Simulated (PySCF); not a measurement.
Isomers of C5H15PSi2.

All values: PBE0/pcSseg-1 (PySCF) at GFN2-xTB geometries, gas phase, one conformer each.

Question: Rank by the lowest Hirshfeld charge on any atom, highest value first.
A. `[CH3:1][CH:2]([CH3:3])[SiH2:4]/[CH:5]=[CH:6]\[SiH2:7][PH2:8]` with C1–C2–Si4–C5 57°, C2–Si4–C5–C6 99°, C5–C6–Si7–P8 79°, C6–Si7–P8–H -49° and 44°
B. `[CH3:1][P:2]1[CH2:3][CH2:4][SiH:5]([SiH3:6])[CH2:7][CH2:8]1` with C1–P2–C3–C4 171°, P2–C3–C4–Si5 -65°, C3–C4–Si5–Si6 -72°, C4–Si5–C7–C8 -48°
C. `[SiH3:1][Si@H:2]([PH2:3])[CH:4]1[CH2:5][CH2:6][CH2:7][CH2:8]1` with Si1–Si2–P3–H 73° and 165°, Si1–Si2–C4–C5 -48°, Si2–C4–C5–C6 155°, C4–C5–C6–C7 -9°, C5–C6–C7–C8 -17°, C6–C7–C8–C4 37°
D. `[CH3:1][SiH:2]1[CH2:3][CH2:4][P:5]([SiH3:6])[CH2:7][CH2:8]1` with C1–Si2–C3–C4 168°, Si2–C3–C4–P5 -63°, C3–C4–P5–Si6 172°, C4–P5–C7–C8 -71°

Answer: C (-0.111 e), A (-0.132 e), B (-0.167 e), D (-0.215 e).

Question: Rank by HOMO–LUMO gap, lowest first.
A. `[SiH3:1][PH:2][SiH2:3][CH:4]1[CH2:5][CH2:6][CH2:7][CH2:8]1` with Si1–P2–Si3–C4 171°, P2–Si3–C4–C5 176°, Si3–C4–C5–C6 166°, C4–C5–C6–C7 -31°, C5–C6–C7–C8 7°, C6–C7–C8–C4 19°
B. `[PH2:1][SiH2:2][SiH2:3][CH:4]1[CH2:5][CH2:6][CH2:7][CH2:8]1` with H–P1–Si2–Si3 -48° and 45°, P1–Si2–Si3–C4 159°, Si2–Si3–C4–C5 49°, Si3–C4–C5–C6 78°, C4–C5–C6–C7 31°, C5–C6–C7–C8 -8°, C6–C7–C8–C4 -19°
C. `[SiH3:1][Si@H:2]([PH2:3])[CH:4]1[CH2:5][CH2:6][CH2:7][CH2:8]1` with Si1–Si2–P3–H 73° and 165°, Si1–Si2–C4–C5 -48°, Si2–C4–C5–C6 155°, C4–C5–C6–C7 -9°, C5–C6–C7–C8 -17°, C6–C7–C8–C4 37°
D. `[CH3:1][CH:2]([CH3:3])[SiH2:4]/[CH:5]=[CH:6]\[SiH2:7][PH2:8]` with C1–C2–Si4–C5 57°, C2–Si4–C5–C6 99°, C5–C6–Si7–P8 79°, C6–Si7–P8–H -49° and 44°
E. `[CH3:1][CH:2]([CH3:3])[SiH2:4]/[CH:5]=[CH:6]/[SiH2:7][PH2:8]` with C1–C2–Si4–C5 -60°, C2–Si4–C5–C6 103°, C5–C6–Si7–P8 -1°, C6–Si7–P8–H -48° and 46°
F. `[CH3:1][SiH:2]1[CH2:3][CH2:4][P:5]([SiH3:6])[CH2:7][CH2:8]1` with C1–Si2–C3–C4 168°, Si2–C3–C4–P5 -63°, C3–C4–P5–Si6 172°, C4–P5–C7–C8 -71°

Answer: D (5.96 eV), E (6.61 eV), B (6.82 eV), F (7.00 eV), C (7.16 eV), A (7.54 eV).

Question: Rank by the highest Hirshfeld charge on any atom, highest value first.
A. `[CH3:1][CH:2]([CH3:3])[SiH2:4]/[CH:5]=[CH:6]/[SiH2:7][PH2:8]` with C1–C2–Si4–C5 -60°, C2–Si4–C5–C6 103°, C5–C6–Si7–P8 -1°, C6–Si7–P8–H -48° and 46°
B. `[CH3:1][P:2]1[CH2:3][CH2:4][SiH:5]([SiH3:6])[CH2:7][CH2:8]1` with C1–P2–C3–C4 171°, P2–C3–C4–Si5 -65°, C3–C4–Si5–Si6 -72°, C4–Si5–C7–C8 -48°
C. `[SiH3:1][Si@H:2]([PH2:3])[CH:4]1[CH2:5][CH2:6][CH2:7][CH2:8]1` with Si1–Si2–P3–H 73° and 165°, Si1–Si2–C4–C5 -48°, Si2–C4–C5–C6 155°, C4–C5–C6–C7 -9°, C5–C6–C7–C8 -17°, C6–C7–C8–C4 37°
D. `[PH2:1][SiH2:2][SiH2:3][CH:4]1[CH2:5][CH2:6][CH2:7][CH2:8]1` with H–P1–Si2–Si3 -48° and 45°, P1–Si2–Si3–C4 159°, Si2–Si3–C4–C5 49°, Si3–C4–C5–C6 78°, C4–C5–C6–C7 31°, C5–C6–C7–C8 -8°, C6–C7–C8–C4 -19°
E. `[CH3:1][SiH:2]1[CH2:3][CH2:4][P:5]([SiH3:6])[CH2:7][CH2:8]1` with C1–Si2–C3–C4 168°, Si2–C3–C4–P5 -63°, C3–C4–P5–Si6 172°, C4–P5–C7–C8 -71°

Answer: E (+0.370 e), A (+0.337 e), B (+0.277 e), D (+0.238 e), C (+0.220 e).

All values together:

```csv
SMILES,μ (D),HOMO (eV),LUMO (eV),lowest IAO charge (e),highest IAO charge (e),lowest Hirshfeld charge (e),highest Hirshfeld charge (e)
CC(C)[SiH2]/C=C\[SiH2]P,1.87,-7.12,-1.16,-0.413 (C),+0.727 (Si),-0.132 (C),+0.331 (Si)
C[SiH]1CCP([SiH3])CC1,1.16,-6.59,0.40,-0.719 (C),+0.910 (Si),-0.215 (C),+0.370 (Si)
CP1CC[SiH]([SiH3])CC1,0.75,-6.58,0.17,-0.609 (C),+0.606 (Si),-0.167 (C),+0.277 (Si)
CC(C)[SiH2]/C=C/[SiH2]P,1.55,-7.46,-0.85,-0.413 (C),+0.743 (Si),-0.131 (C),+0.337 (Si)
[SiH3][Si@H](P)C1CCCC1,1.22,-7.32,-0.16,-0.356 (C),+0.426 (Si),-0.111 (C),+0.220 (Si)
P[SiH2][SiH2]C1CCCC1,1.95,-7.10,-0.27,-0.360 (C),+0.428 (Si),-0.108 (C),+0.238 (Si)
[SiH3]P[SiH2]C1CCCC1,1.31,-7.17,0.37,-0.366 (C),+0.568 (Si),-0.111 (C),+0.277 (Si)
```

Conformers: `[CH3:1][CH:2]([CH3:3])[SiH2:4]/[CH:5]=[CH:6]\[SiH2:7][PH2:8]` with C1–C2–Si4–C5 57°, C2–Si4–C5–C6 99°, C5–C6–Si7–P8 79°, C6–Si7–P8–H -49° and 44°; `[CH3:1][SiH:2]1[CH2:3][CH2:4][P:5]([SiH3:6])[CH2:7][CH2:8]1` with C1–Si2–C3–C4 168°, Si2–C3–C4–P5 -63°, C3–C4–P5–Si6 172°, C4–P5–C7–C8 -71°; `[CH3:1][P:2]1[CH2:3][CH2:4][SiH:5]([SiH3:6])[CH2:7][CH2:8]1` with C1–P2–C3–C4 171°, P2–C3–C4–Si5 -65°, C3–C4–Si5–Si6 -72°, C4–Si5–C7–C8 -48°; `[CH3:1][CH:2]([CH3:3])[SiH2:4]/[CH:5]=[CH:6]/[SiH2:7][PH2:8]` with C1–C2–Si4–C5 -60°, C2–Si4–C5–C6 103°, C5–C6–Si7–P8 -1°, C6–Si7–P8–H -48° and 46°; `[SiH3:1][Si@H:2]([PH2:3])[CH:4]1[CH2:5][CH2:6][CH2:7][CH2:8]1` with Si1–Si2–P3–H 73° and 165°, Si1–Si2–C4–C5 -48°, Si2–C4–C5–C6 155°, C4–C5–C6–C7 -9°, C5–C6–C7–C8 -17°, C6–C7–C8–C4 37°; `[PH2:1][SiH2:2][SiH2:3][CH:4]1[CH2:5][CH2:6][CH2:7][CH2:8]1` with H–P1–Si2–Si3 -48° and 45°, P1–Si2–Si3–C4 159°, Si2–Si3–C4–C5 49°, Si3–C4–C5–C6 78°, C4–C5–C6–C7 31°, C5–C6–C7–C8 -8°, C6–C7–C8–C4 -19°; `[SiH3:1][PH:2][SiH2:3][CH:4]1[CH2:5][CH2:6][CH2:7][CH2:8]1` with Si1–P2–Si3–C4 171°, P2–Si3–C4–C5 176°, Si3–C4–C5–C6 166°, C4–C5–C6–C7 -31°, C5–C6–C7–C8 7°, C6–C7–C8–C4 19°.

Time and hardware: 7 timed runs behind this (PBE0/pcSseg-1 NMR shielding; inputs of 23 atoms) took 43 s to 2.4 min of wall time each (median 98 s), on one thread of Arm Neoverse N1 (where recorded). Some hosts were shared with other jobs, which can slow a run.
